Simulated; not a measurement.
Minus the highest occupied eigenvalue as an estimate of the ionisation energy, Ra60+ to Ra79+. The LB94 potential has the -1/r tail that LDA and GGA lack but no energy functional. Method: scalar-relativistic Kohn-Sham, LB94 model potential, spin-polarised, spherical densities, finite nucleus; open shells are filled with parallel spins first (spin-orbit coupling, left out, can overturn this in heavy ions); Fermi nuclear charge, rms radius 5.7211 fm; computed with a radial shooting solver on a logarithmic mesh with Libxc functionals.

| species | configuration | HOMO | -e(HOMO) (eV) | <r> (bohr) | IE, NIST (eV) | kind |
|---|---|---|---|---|---|---|
| Ra60+ | [Ar] 3d10 | 3d | 6608.2 | 0.142 | 6565 | theory |
| Ra61+ | [Ar] 3d9 | 3d down | 6768.7 | 0.141 | 6718 | theory |
| Ra62+ | [Ar] 3d8 | 3d down | 6930.4 | 0.140 | 6881 | theory |
| Ra63+ | [Ar] 3d7 | 3d down | 7093.2 | 0.139 | 7056 | theory |
| Ra64+ | [Ar] 3d6 | 3d down | 7256.8 | 0.138 | 7222 | theory |
| Ra65+ | [Ar] 3d5 | 3d up | 7456.1 | 0.137 | 7380 | theory |
| Ra66+ | [Ar] 3d4 | 3d up | 7624.7 | 0.136 | 7720 | theory |
| Ra67+ | [Ar] 3d3 | 3d up | 7794.5 | 0.135 | 7890 | theory |
| Ra68+ | [Ar] 3d2 | 3d up | 7965.3 | 0.134 | 8080 | theory |
| Ra69+ | [Ar] 3d1 | 3d up | 8136.9 | 0.134 | 8250 | theory |
| Ra70+ | [Ar] | 3p | 8952.8 | 0.150 | 8730 | theory |
| Ra71+ | [Ne] 3s2 3p5 | 3p down | 9107.4 | 0.149 | 8880 | theory |
| Ra72+ | [Ne] 3s2 3p4 | 3p down | 9262.3 | 0.148 | 9040 | theory |
| Ra73+ | [Ne] 3s2 3p3 | 3p up | 9441.3 | 0.148 | 9200 | theory |
| Ra74+ | [Ne] 3s2 3p2 | 3p up | 9598.8 | 0.147 | 10190 | theory |
| Ra75+ | [Ne] 3s2 3p1 | 3p up | 9756.6 | 0.146 | 10360 | theory |
| Ra76+ | [Ne] 3s2 | 3s | 10774.2 | 0.146 | 10720 | theory |
| Ra77+ | [Ne] 3s1 | 3s up | 10941.1 | 0.145 | 10890 | theory |
| Ra78+ | [Ne] | 2p | 23705 | 0.0554 | 22900 | theory |
| Ra79+ | [He] 2s2 2p5 | 2p down | 24120 | 0.0551 | 23300 | theory |

Reference values: NIST Atomic Spectra Database (exp. = measured, semi-emp. = semi-empirical, theory = theoretical value adopted there). Open shells are spherical and high-spin; term and fine-structure splittings are not resolved. Spin-orbit splitting is averaged out at the scalar-relativistic level.

Time and hardware: 20 timed runs behind this needed 0.13 to 0.25 s of wall time each (median 0.21 s), on one thread (processor not recorded).
